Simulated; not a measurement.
All-electron atom: F2+ in [He] 2s2 2p1 3d2 (not the ground configuration).

All-electron calculation, scalar-relativistic Kohn-Sham, PBE, spin-unpolarised, spherical densities, finite nucleus; Fermi nuclear charge, rms radius 2.8976 fm. Program: a radial shooting solver on a logarithmic mesh with Libxc functionals.

Energy parts (hartree):
total: -93.82185
kinetic: 93.83901
electron-nucleus: -209.63683
Hartree: 30.01641
exchange-correlation: -8.04044

Orbitals (lengths in bohr, moments of r in powers of bohr):
| orbital | occ. | eigenvalue (hartree) | <1/r> |
|---|---|---|---|
| 1s | 2 | -27.69625 | 8.648 |
| 2s | 2 | -3.43689 | 1.726 |
| 2p | 1 | -2.79382 | 1.645 |
| 3s | 0 | -0.84207 | 0.5610 |
| 3p | 0 | -0.68873 | 0.5163 |
| 3d | 2 | -0.49614 | 0.4498 |

The highest occupied level is 3d at -13.501 eV. The configuration is held as typed, so some empty levels lie below it. The electron density at the nucleus is 477.3 e/bohr^3 (large components only).

Timing: the run behind this took 0.05 s of wall time on one thread (processor not recorded).
